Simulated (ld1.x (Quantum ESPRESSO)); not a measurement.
# Building the ultrasoft potential for praseodymium (PBE, scalar-relativistic).

```json
{
 "Element": "Pr",
 "Generator": "ld1.x (Quantum ESPRESSO) 7.5",
 "Type": "ultrasoft",
 "Functional": "PBE",
 "Relativity": "scalar-relativistic",
 "Frozen core": "[Kr] 4d10",
 "Valence charge": "13",
 "Reference configuration": "4f3 5s2 5p6 5d0 6s1 6p0 (charge +1)",
 "Partial waves": "5s (bound): rcut 1.90, rcutus 2.20 bohr; 6s (bound): rcut 1.90, rcutus 2.20 bohr; 5p (bound): rcut 2.95, rcutus 3.25 bohr; 6p (bound, empty): rcut 2.95, rcutus 3.25 bohr; 5d (bound, empty): rcut 3.80, rcutus 4.10 bohr; 5d channel at 1.95 Ry: rcut 3.80, rcutus 4.10 bohr; 4f (bound): rcut 0.85, rcutus 1.15 bohr; 4f channel at 1.2 Ry: rcut 0.85, rcutus 1.15 bohr",
 "Local potential": "all-electron potential smoothed inside 1.15 bohr (lloc = -1)",
 "Core correction": "Bessel-smoothed model core inside 0.60 bohr",
 "Augmentation charge": "PSQ, inside the norm-conserving radii"
}
```

Is a potential produced?

No. ld1.x (Quantum ESPRESSO) 7.5 stopped with "chargeps: negative rho": the spherical valence density built from the smooth waves and the augmentation charge turned negative at some radius.

Run time: the calculation behind this lasted 0.2 s of wall time on one thread (processor not recorded).
